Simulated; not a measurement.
Interaction energy ladder

The pair of Br⁻ (SMILES [Br-], atom 1) and C$_{2}$H$_{7}$AlO (SMILES C[Al](C)O, atoms 2–12), both closed shells, in one local arrangement (a lower one may exist), relaxed at PBE0-D4/def2-TZVPD:

```
12
angstrom
Br 0.1542 -0.8426 -3.9069
C -0.3358 -0.5257 2.0422
Al -0.1347 -0.3045 0.0942
C 0.5017 1.3979 -0.6236
O -0.5535 -1.6598 -0.8233
H -0.8503 0.3266 2.4999
H 0.6448 -0.5921 2.5292
H -0.8891 -1.4349 2.2933
H 0.6298 1.3019 -1.7058
H 1.4556 1.7019 -0.1775
H -0.2114 2.2076 -0.4281
H -0.4112 -1.5762 -1.7937
```

Basis: def2-TZVPPD, with def2-QZVPPD for the basis limit; cores frozen in the correlated methods. Filled d shells of the heavier atoms are correlated. The def2 sets are not built for correlating such inner shells, so the correlated values are less sure here. B3LYP uses VWN-RPA correlation. Extrapolation: Hartree–Fock as exp(−7.88 √X), correlation as X^−2.97. Interaction energies count from these two fragments, frozen as in the pair, with the counterpoise correction; negative means bound.

(1) What is the interaction energy by CCSD(T) at an estimated basis limit (MP2 extrapolated from triple and quadruple zeta, plus CCSD(T) − MP2 in triple zeta)? (Judge from chemistry; the value comes from the calculation.)

(2) Which atoms make the shortest contact between the fragments?

The T1 diagnostic stays at or below 0.012.

## Answers

(1) Computed: -16.50 kcal/mol. Hartree–Fock alone gives -10.73 kcal/mol at the basis limit. It counts from the two fragments frozen as in the pair.

The same quantity by other methods in triple zeta, and each one's difference from that estimate:
```
   method  E_int (kcal/mol)  difference
   PBE-D4            -17.36       -0.86
revPBE-D4            -16.63       -0.13
  BLYP-D4            -16.46        0.04
r2SCAN-D4            -16.73       -0.23
   B97M-V            -15.98        0.52
  PBE0-D4            -16.79       -0.29
 B3LYP-D4            -16.39        0.11
 HSE06-D4            -16.79       -0.29
  wB97X-V            -15.94        0.56
  wB97M-V            -16.06        0.44
   B2PLYP            -14.62        1.88
       HF            -10.67        5.83
      MP2            -15.62        0.88
     CCSD            -14.45        2.05
  CCSD(T)            -15.29        1.21
```
Differences are method less estimate.

(2) Br1 and H12, 2.31 Å apart.

Energy to bend the free fragments (PBE0-D4 minima) into their shapes in the pair, CCSD(T)/def2-TZVPPD: C$_{2}$H$_{7}$AlO 1.59 kcal/mol. This must be added to the interaction energy to get the binding energy from relaxed fragments.

Basis-set superposition shift (counterpoise-corrected less uncorrected): CCSD(T) 1.83; MP2 1.78; HF 0.14; PBE0-D4 0.17; wB97M-V 0.15 kcal/mol.

For scale, one of the runs: CCSD(T)/def2-TZVPPD, 338 basis functions, launched by `dft run in.yaml --threads 2 --pin off --events-out ev --progress --plain --max-ram 22528MiB --backend cuda --devices 0, --max-vram 18GiB`. Time: 16 s of wall clock on 2 CPU threads of an AMD EPYC 7R13 and a share of one NVIDIA H100; the host was shared. Peak host memory: 0.88 GiB.
